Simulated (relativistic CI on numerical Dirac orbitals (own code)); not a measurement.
## Calculated levels, Mc63+

Method of calculation: Dirac-Coulomb-Breit CI, KLI orbitals optimised for each configuration, model QED (radiative potential, 1s self-energy scaled to tabulated hydrogen-like ionisation energies up to Z = 110 and extrapolated), unscaled Slater integrals (own radial code, finite nucleus).

Configuration list (outside the closed core [Ar] 3d10): 4s2.4p6.4d10.4f6, 4s2.4p6.4d9.4f7, 4s2.4p6.4d10.4f5.5s, 4s2.4p5.4d10.4f7, 4s2.4p6.4d10.4f4.5s2, 4s2.4p6.4d10.4f5.5p, 4s2.4p6.4d10.4f4.5s.5p, 4s2.4p5.4d10.4f5.5s2, 4p6.4d10.4f8. Levels of other configurations are missing.

The lowest level is 4s2.4p6.4d10.4f6 3P_0, with 48 % of that term; Hund's rules for 4s2.4p6.4d10.4f6 give 7F with J = 0, of which the calculation keeps J, while another term leads.

```
No.     Configuration  Term   J  E (cm⁻¹)   %  Next component (%)  Lifetime (s)   jj configuration (%)
  1  4s2.4p6.4d10.4f6    3P   0         0  48               36 5D                         4f5/2^6 (99)
  2  4s2.4p6.4d10.4f6    5D   1    348908  55               24 3P      6.78e-07     4f5/2^5 4f7/2 (99)
  3  4s2.4p6.4d10.4f6    3K   6    432070  21               21 3H                   4f5/2^5 4f7/2 (99)
  4  4s2.4p6.4d10.4f6    5D   2    442779  19               17 3F      6.56e-05     4f5/2^5 4f7/2 (95)
  5  4s2.4p6.4d10.4f6    3F   3    474886  19               16 3G      1.80e-03     4f5/2^5 4f7/2 (96)
  6  4s2.4p6.4d10.4f6    3G   4    500905  17               17 3H      3.79e-03     4f5/2^5 4f7/2 (95)
  7  4s2.4p6.4d10.4f6    3H   5    504050  19               18 3I      4.00e-04     4f5/2^5 4f7/2 (95)
  8  4s2.4p6.4d10.4f6    7F   0    728674  51               19 3P      2.88e-07   4f5/2^4 4f7/2^2 (98)
  9  4s2.4p6.4d10.4f6    5D   2    735513  36               32 7F      3.89e-07   4f5/2^4 4f7/2^2 (95)
 10  4s2.4p6.4d10.4f6    5G   6    773093  28               22 5L      7.06e-07   4f5/2^4 4f7/2^2 (98)
 11  4s2.4p6.4d10.4f6    7F   3    784524  34               16 3G      7.53e-07   4f5/2^4 4f7/2^2 (92)
 12  4s2.4p6.4d10.4f6    3K   7    803184  30               25 5L      1.05e-06   4f5/2^4 4f7/2^2 (99)
 13  4s2.4p6.4d10.4f6    7F   1    810740  22               19 5F      6.43e-07   4f5/2^4 4f7/2^2 (95)
 14  4s2.4p6.4d10.4f6    7F   4    811640  27               21 3H      8.97e-07   4f5/2^4 4f7/2^2 (91)
 15  4s2.4p6.4d10.4f6    5G   5    815958  21               21 3I      9.92e-07   4f5/2^4 4f7/2^2 (93)
 16  4s2.4p6.4d10.4f6    3M  10    822573  32               25 1N                 4f5/2^4 4f7/2^2 (99)
 17  4s2.4p6.4d10.4f6    3I   5    831725  21               14 5K      8.07e-07   4f5/2^4 4f7/2^2 (98)
 18  4s2.4p6.4d10.4f6    1L   8    838352  27               26 3K      2.10e-03   4f5/2^4 4f7/2^2 (98)
 19  4s2.4p6.4d10.4f6    3F   2    841649  25               22 5D      1.28e-06   4f5/2^4 4f7/2^2 (98)
 20  4s2.4p6.4d10.4f6    3F   3    856619  22               15 5H      2.24e-06   4f5/2^4 4f7/2^2 (97)
 21  4s2.4p6.4d10.4f6    5H   4    859242  16               16 3F      3.21e-06   4f5/2^4 4f7/2^2 (96)
 22  4s2.4p6.4d10.4f6    3M   9    864720  29               23 3L      1.40e-03   4f5/2^4 4f7/2^2 (98)
 23  4s2.4p6.4d10.4f6    5G   2    865555  25               18 3P      6.13e-07   4f5/2^4 4f7/2^2 (97)
 24  4s2.4p6.4d10.4f6    3H   6    872023  24               22 1I      1.15e-05   4f5/2^4 4f7/2^2 (97)
 25  4s2.4p6.4d10.4f6    3G   4    875835  26               17 3F      3.19e-06   4f5/2^4 4f7/2^2 (98)
 26  4s2.4p6.4d10.4f6    3H   5    883420  27               18 5H      1.58e-06   4f5/2^4 4f7/2^2 (98)
 27  4s2.4p6.4d10.4f6    5G   3    887140  20               19 5H      6.89e-07   4f5/2^4 4f7/2^2 (96)
 28  4s2.4p6.4d10.4f6    3I   6    887914  32               22 3H      2.71e-06   4f5/2^4 4f7/2^2 (98)
 29  4s2.4p6.4d10.4f6    3K   7    894306  28               22 3L      3.59e-05   4f5/2^4 4f7/2^2 (98)
 30  4s2.4p6.4d10.4f6    3L   8    897058  30               21 3M      3.27e-04   4f5/2^4 4f7/2^2 (97)
 31  4s2.4p6.4d10.4f6    5I   6    897729  19               19 3I      2.09e-06   4f5/2^4 4f7/2^2 (98)
 32  4s2.4p6.4d10.4f6    3H   4    916617  28               19 3G      9.30e-07   4f5/2^4 4f7/2^2 (97)
 33  4s2.4p6.4d10.4f6    3I   7    938086  25               18 3K      1.23e-04   4f5/2^4 4f7/2^2 (95)
 34  4s2.4p6.4d10.4f6    3H   5    941462  28               19 3I      4.84e-06   4f5/2^4 4f7/2^2 (94)
 35  4s2.4p6.4d10.4f6    3F   2    950851  23               21 5G      5.44e-06   4f5/2^4 4f7/2^2 (95)
 36  4s2.4p6.4d10.4f6    3F   3    955199  27               17 3G      1.24e-05   4f5/2^4 4f7/2^2 (94)
 37  4s2.4p6.4d10.4f6    3P   0    960257  45               42 5D      4.96e-06   4f5/2^4 4f7/2^2 (91)
 38  4s2.4p6.4d10.4f6    3K   8    968896  39               17 1L      1.22e-04   4f5/2^4 4f7/2^2 (96)
 39  4s2.4p6.4d10.4f6    3F   4    969909  30               16 3G      7.48e-06   4f5/2^4 4f7/2^2 (98)
 40  4s2.4p6.4d10.4f6    3F   4    977484  29               18 3H      1.61e-06   4f5/2^4 4f7/2^2 (95)
 41  4s2.4p6.4d10.4f6    3G   5    984822  25               17 1H      5.68e-06   4f5/2^4 4f7/2^2 (97)
 42  4s2.4p6.4d10.4f6    3K   6   1002554  29               22 3I      1.12e-05   4f5/2^4 4f7/2^2 (94)
 43  4s2.4p6.4d10.4f6    3P   1   1019657  37               28 3D      1.42e-05   4f5/2^4 4f7/2^2 (93)
 44  4s2.4p6.4d10.4f6    3F   2   1030448  33               19 3D      1.41e-05   4f5/2^4 4f7/2^2 (93)
 45  4s2.4p6.4d10.4f6    3F   3   1064870  25               21 3D      1.14e-05   4f5/2^4 4f7/2^2 (93)
 46  4s2.4p6.4d10.4f6    3H   4   1090264  41               18 1G      1.00e-05   4f5/2^4 4f7/2^2 (88)
 47  4s2.4p6.4d10.4f6    3H   6   1118024  38               27 5G      6.81e-06   4f5/2^4 4f7/2^2 (94)
 48  4s2.4p6.4d10.4f6    3F   2   1139511  32               22 1D      4.18e-06   4f5/2^4 4f7/2^2 (86)
 49  4s2.4p6.4d10.4f6    7F   3   1143026  28               19 3F      2.88e-07   4f5/2^3 4f7/2^3 (95)
 50  4s2.4p6.4d10.4f6    3F   4   1145711  34               20 3G      8.98e-06   4f5/2^4 4f7/2^2 (91)
 51  4s2.4p6.4d10.4f6    7F   1   1146739  41               24 3P      2.21e-07   4f5/2^3 4f7/2^3 (95)
 52  4s2.4p6.4d10.4f6    7F   6   1149581  27               25 5L      3.62e-07   4f5/2^3 4f7/2^3 (94)
 53  4s2.4p6.4d10.4f6    7F   4   1166223  37               14 3G      4.00e-07   4f5/2^3 4f7/2^3 (89)
 54  4s2.4p6.4d10.4f6    7F   5   1173645  36               15 3I      4.36e-07   4f5/2^3 4f7/2^3 (91)
 55  4s2.4p6.4d10.4f6    5L   7   1182991  36               28 5H      5.53e-07   4f5/2^3 4f7/2^3 (98)
 56  4s2.4p6.4d10.4f6    3O  10   1183126  40               36 5L      8.83e-07   4f5/2^3 4f7/2^3 (99)
 57  4s2.4p6.4d10.4f6    7F   2   1190415  23               22 5G      3.56e-07   4f5/2^3 4f7/2^3 (92)
 58  4s2.4p6.4d10.4f6    5L   8   1192422  48               22 3K      6.62e-07   4f5/2^3 4f7/2^3 (97)
 59  4s2.4p6.4d10.4f6    5L   9   1197213  45               28 3M      1.15e-06   4f5/2^3 4f7/2^3 (97)
 60  4s2.4p6.4d10.4f6    3O  11   1207927  61               39 3N      2.09e-06  4f5/2^3 4f7/2^3 (100)
 61  4s2.4p6.4d10.4f6    5H   3   1211280  31               30 5D      4.80e-07   4f5/2^3 4f7/2^3 (96)
 62  4s2.4p6.4d10.4f6    1Q  12   1213138  52               48 3O      6.56e-02  4f5/2^3 4f7/2^3 (100)
 63  4s2.4p6.4d10.4f6    5H   6   1219321  29               26 5I      6.44e-07   4f5/2^3 4f7/2^3 (97)
 64  4s2.4p6.4d10.4f6    3I   5   1220143  25               18 5F      4.50e-07   4f5/2^3 4f7/2^3 (97)
 65  4s2.4p6.4d10.4f6    5I   4   1221500  30               23 3F      5.14e-07   4f5/2^3 4f7/2^3 (98)
 66  4s2.4p6.4d10.4f6    3P   2   1223985  26               24 3D      8.80e-06   4f5/2^4 4f7/2^2 (86)
 67  4s2.4p6.4d10.4f6    5H   5   1225587  27               24 3H      5.67e-07   4f5/2^3 4f7/2^3 (99)
 68  4s2.4p6.4d10.4f6    3P   0   1225895  31               29 5D      4.26e-07   4f5/2^3 4f7/2^3 (86)
 69  4s2.4p6.4d10.4f6    3M   8   1227975  34               29 3K      9.82e-07   4f5/2^3 4f7/2^3 (97)
 70  4s2.4p6.4d10.4f6    3K   7   1234427  44               24 5I      9.60e-07   4f5/2^3 4f7/2^3 (99)
```

Energies count from the lowest computed level; lifetimes are radiative, by E1, M1, E2, M2 decay to levels of this space only; some are left blank where a channel outside the calculation adds to the decay or the decay crosses a small, uncertain gap. Filled j subshells are mostly left out of the jj labels.

The mean weight of the leading LS term, summed over parents, in these 70 levels is 31 %, and that of the leading jj configuration (from the same eigenvectors) 95 %, so jj coupling describes them better and the LS labels are nominal.

At this charge energies of transitions that change n are usually good to better than 1 %, and those within a shell (Δn = 0) to a few per cent.

LS names give the leading component of a level, which can be under half, so a name can repeat, a term be missing and a line seem to break the LS rules.

Timing: the calculation behind this took 11 s on one thread (processor not recorded).
